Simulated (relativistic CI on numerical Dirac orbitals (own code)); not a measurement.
## Forbidden transitions in Fl³⁷⁺

These numbers are calculated, not measured: Dirac-Coulomb-Breit CI, separate exchange-only KLI orbitals for each configuration, model QED (radiative potential, 1s self-energy scaled to tabulated hydrogen-like ionisation energies up to Z = 110 and extrapolated), unscaled Slater integrals (own radial code, finite nucleus).

Configurations in the expansion (outside the closed core [Kr] 4d10 4f14): 5s²5p⁶5d⁹, 5s²5p⁶5d⁸5f, 5s²5p⁵5d¹⁰, 5s²5p⁶5d⁸6s, 5s²5p⁶5d⁸5g, 5s²5p⁵5d⁹5f, 5s5p⁶5d¹⁰, 5s²5p⁶5d⁷5f6s, 5s²5p⁶5d⁸6p, 5s²5p⁵5d⁹5g, 5s5p⁶5d⁹5f, 5s²5p⁶5d⁷6s6p, 5s²5p⁶5d⁸6d, 5s²5p⁵5d⁹6s, 5s²5p⁶5d⁷6s², 5s²5p⁶5d⁶5f6s², 5s²5p⁶5d⁶5g6s², 5s²5p⁵5d⁷5f6s². Double excitations out of closed p, d and f shells are left out; levels of such configurations are missing from the list, as are those of other unlisted configurations, and high levels can miss mixing partners.

| λ vac (nm) | Lower | Upper | Type | A (s⁻¹) | gf | Branching (%) |
| --- | --- | --- | --- | --- | --- | --- |
| 4.7518 | 5s²5p⁶5d⁹ ²D5/2 [1] | 5s²5p⁶5d⁸5f ⁴F°9/2 [45] | M2 | 3.39e+04 | 1.15e-07 | 6.4 |
| 4.7556 | 5s²5p⁶5d⁹ ²D5/2 [1] | 5s²5p⁶5d⁸6s ²F7/2 [44] | E2 | 1.38e+08 | 3.73e-04 | 97.7 |
| 4.8030 | 5s²5p⁶5d⁹ ²D5/2 [1] | 5s²5p⁶5d⁸6s ⁴F9/2 [42] | E2 | 1.03e+07 | 3.56e-05 | 85.4 |
| 5.4431 | 5s²5p⁶5d⁹ ²D5/2 [1] | 5s²5p⁶5d⁸5f ²G°9/2 [22] | E3 | 7.88e+02 | 3.50e-09 | 4.9 |
| 5.4431 | 5s²5p⁶5d⁹ ²D5/2 [1] | 5s²5p⁶5d⁸5f ²G°9/2 [22] | M2 | 3.87e+03 | 1.72e-08 | 23.8 |
| 5.5211 | 5s²5p⁶5d⁹ ²D5/2 [1] | 5s²5p⁶5d⁸5f ²H°11/2 [21] | E3 | 1.04e+03 | 5.73e-09 | 9.9 |
| 5.6028 | 5s²5p⁶5d⁹ ²D5/2 [1] | 5s²5p⁶5d⁸5f ²G°9/2 [17] | M2 | 1.44e+05 | 6.77e-07 | 95.3 |
| 5.7014 | 5s²5p⁶5d⁹ ²D5/2 [1] | 5s²5p⁶5d⁸5f ²H°9/2 [13] | M2 | 8.11e+02 | 3.95e-09 | 71.3 |
| 5.8367 | 5s²5p⁶5d⁹ ²D5/2 [1] | 5s²5p⁶5d⁸5f ⁴G°9/2 [7] | M2 | 3.35e+03 | 1.71e-08 | 95.3 |
| 25.783 | 5s²5p⁶5d⁸5f ⁴H°11/2 [9] | 5s²5p⁶5d⁸5f ²I°11/2 [47] | M1 | 1.76e+05 | 2.10e-05 | 61.1 |
| 26.885 | 5s²5p⁶5d⁸5f ⁴F°7/2 [5] | 5s²5p⁶5d⁸5f ²G°9/2 [38] | M1 | 4.30e+04 | 4.66e-06 | 10.0 |
| 28.573 | 5s²5p⁶5d⁸5f ⁴G°9/2 [7] | 5s²5p⁶5d⁸5f ²G°9/2 [38] | M1 | 1.45e+05 | 1.77e-05 | 33.7 |
| 28.693 | 5s²5p⁶5d⁸5f ⁴F°7/2 [5] | 5s²5p⁶5d⁸5f ⁴H°9/2 [35] | M1 | 5.29e+04 | 6.53e-06 | 6.8 |
| 28.887 | 5s²5p⁶5d⁸5f ²I°13/2 [6] | 5s²5p⁶5d⁸5f ²K°13/2 [37] | M1 | 1.85e+05 | 3.25e-05 | 89.4 |
| 29.385 | 5s²5p⁶5d⁸5f ⁴H°11/2 [9] | 5s²5p⁶5d⁸5f ²G°9/2 [38] | M1 | 2.35e+04 | 3.04e-06 | 5.5 |
| 29.514 | 5s²5p⁶5d⁹ ²D5/2 [1] | 5s²5p⁶5d⁹ ²D3/2 [2] | M1 | 6.21e+05 | 3.24e-05 | 99.5 |
| 30.226 | 5s²5p⁶5d⁸5f ⁴H°11/2 [9] | 5s²5p⁶5d⁸5f ²K°13/2 [37] | M1 | 1.32e+04 | 2.54e-06 | 6.4 |
| 30.459 | 5s²5p⁶5d⁸5f ²I°13/2 [6] | 5s²5p⁶5d⁸5f ⁴I°11/2 [33] | M1 | 6.91e+05 | 1.15e-04 | 88.6 |
| 30.623 | 5s²5p⁶5d⁸5f ⁴G°9/2 [7] | 5s²5p⁶5d⁸5f ⁴H°9/2 [35] | M1 | 8.29e+04 | 1.17e-05 | 10.6 |
| 30.680 | 5s²5p⁶5d⁸5f ²G°7/2 [10] | 5s²5p⁶5d⁸5f ²G°9/2 [38] | M1 | 2.41e+04 | 3.39e-06 | 5.6 |
| 30.992 | 5s²5p⁶5d⁸5f ⁴G°9/2 [7] | 5s²5p⁶5d⁸5f ⁴I°11/2 [33] | M1 | 1.64e+04 | 2.83e-06 | 2.1 |
| 31.285 | 5s²5p⁶5d⁸5f ²G°9/2 [17] | 5s²5p⁶5d⁸5f ⁴F°9/2 [45] | M1 | 1.79e+05 | 2.62e-05 | 33.8 |
| 31.441 | 5s²5p⁶5d⁸5f ⁴H°13/2 [18] | 5s²5p⁶5d⁸5f ²I°11/2 [47] | M1 | 3.41e+04 | 6.06e-06 | 11.8 |
| 31.558 | 5s²5p⁶5d⁸5f ⁴H°11/2 [9] | 5s²5p⁶5d⁸5f ⁴H°9/2 [35] | M1 | 5.67e+05 | 8.46e-05 | 72.4 |
| 31.950 | 5s²5p⁶5d⁸5f ⁴H°11/2 [9] | 5s²5p⁶5d⁸5f ⁴I°11/2 [33] | M1 | 2.98e+04 | 5.48e-06 | 3.8 |
| 32.328 | 5s²5p⁶5d⁸5f ²H°9/2 [13] | 5s²5p⁶5d⁸5f ²G°9/2 [38] | M1 | 1.78e+05 | 2.80e-05 | 41.5 |
| 33.056 | 5s²5p⁶5d⁸5f ²G°7/2 [10] | 5s²5p⁶5d⁸5f ⁴H°9/2 [35] | M1 | 2.03e+04 | 3.32e-06 | 2.6 |
| 33.681 | 5s²5p⁶5d⁸5f ²F°7/2 [20] | 5s²5p⁶5d⁸5f ⁴F°9/2 [45] | M1 | 4.66e+04 | 7.92e-06 | 8.8 |
| 34.102 | 5s²5p⁶5d⁸5f ²H°11/2 [21] | 5s²5p⁶5d⁸5f ⁴F°9/2 [45] | M1 | 1.05e+05 | 1.82e-05 | 19.8 |
| 34.977 | 5s²5p⁶5d⁸5f ²H°9/2 [13] | 5s²5p⁶5d⁸5f ⁴H°9/2 [35] | M1 | 4.27e+04 | 7.83e-06 | 5.5 |
| 35.459 | 5s²5p⁶5d⁸5f ²H°9/2 [13] | 5s²5p⁶5d⁸5f ⁴I°11/2 [33] | M1 | 3.40e+04 | 7.70e-06 | 4.4 |
| 39.713 | 5s²5p⁶5d⁸5f ⁴G°11/2 [23] | 5s²5p⁶5d⁸5f ⁴F°9/2 [45] | M1 | 1.65e+04 | 3.91e-06 | 3.1 |
| 48.926 | 5s²5p⁶5d⁸5f ²F°7/2 [27] | 5s²5p⁶5d⁸5f ⁴F°9/2 [45] | M1 | 3.68e+04 | 1.32e-05 | 7.0 |
| 49.947 | 5s²5p⁶5d⁸5f ²G°7/2 [28] | 5s²5p⁶5d⁸5f ⁴F°9/2 [45] | M1 | 8.65e+04 | 3.24e-05 | 16.4 |
| 71.751 | 5s²5p⁶5d⁸5f ⁴G°9/2 [7] | 5s²5p⁶5d⁸5f ⁴G°11/2 [23] | M1 | 1.16e+03 | 1.07e-06 | 7.8 |
| 77.105 | 5s²5p⁶5d⁸5f ⁴H°11/2 [9] | 5s²5p⁶5d⁸5f ⁴G°11/2 [23] | M1 | 4.88e+03 | 5.22e-06 | 32.9 |
| 100.14 | 5s²5p⁶5d⁸5f ²G°7/2 [10] | 5s²5p⁶5d⁸5f ²G°9/2 [22] | M1 | 7.20e+03 | 1.08e-05 | 44.3 |
| 101.29 | 5s²5p⁶5d⁸5f ²H°9/2 [13] | 5s²5p⁶5d⁸5f ⁴G°11/2 [23] | M1 | 7.97e+03 | 1.47e-05 | 53.8 |
| 102.10 | 5s²5p⁶5d⁸5f ⁴G°9/2 [7] | 5s²5p⁶5d⁸5f ²H°11/2 [21] | M1 | 5.99e+03 | 1.12e-05 | 56.8 |
| 106.95 | 5s²5p⁶5d⁸5f ⁴F°7/2 [5] | 5s²5p⁶5d⁸5f ²G°9/2 [17] | M1 | 4.54e+03 | 7.79e-06 | 3.0 |
| 113.30 | 5s²5p⁶5d⁸5f ⁴H°11/2 [9] | 5s²5p⁶5d⁸5f ²H°11/2 [21] | M1 | 2.02e+03 | 4.66e-06 | 19.1 |
| 117.48 | 5s²5p⁶5d⁸5f ²I°13/2 [6] | 5s²5p⁶5d⁸5f ⁴H°13/2 [18] | M1 | 1.55e+03 | 4.49e-06 | 30.4 |
| 120.13 | 5s²5p⁶5d⁸5f ²H°9/2 [13] | 5s²5p⁶5d⁸5f ²G°9/2 [22] | M1 | 2.76e+03 | 5.96e-06 | 17.0 |
| 143.06 | 5s²5p⁶5d⁸5f ²I°13/2 [6] | 5s²5p⁶5d⁸5f ⁴I°15/2 [15] | M1 | 4.30e+03 | 2.11e-05 | 100.0 |
| 143.28 | 5s²5p⁶5d⁸5f ⁴H°11/2 [9] | 5s²5p⁶5d⁸5f ⁴H°13/2 [18] | M1 | 3.54e+03 | 1.53e-05 | 69.5 |

Terms are leading LS components. Brackets give the number of a level in order of energy, since labels repeat. The list gives strong lines, with weight on those to low levels, among the lowest 200 of 3147 levels, so that lines to higher ones, which can be the strongest, are missing. Levels whose partners in the same complex of configurations lie outside the list can be far off, and so can their lines. Rates are taken at the computed energies, electric ones in the length gauge.

At this charge energies of transitions that change n are usually good to better than 1 %, and those within a shell (Δn = 0) to a few per cent.

LS names give the leading component of a level, which can be under half, so a name can repeat, a term be missing and a line seem to break the LS rules.

Run time: the calculation behind this took 5.2 s (wall time) on one thread of AMD EPYC 7R43 (Zen 3). The host was shared with other jobs, which can slow a run.
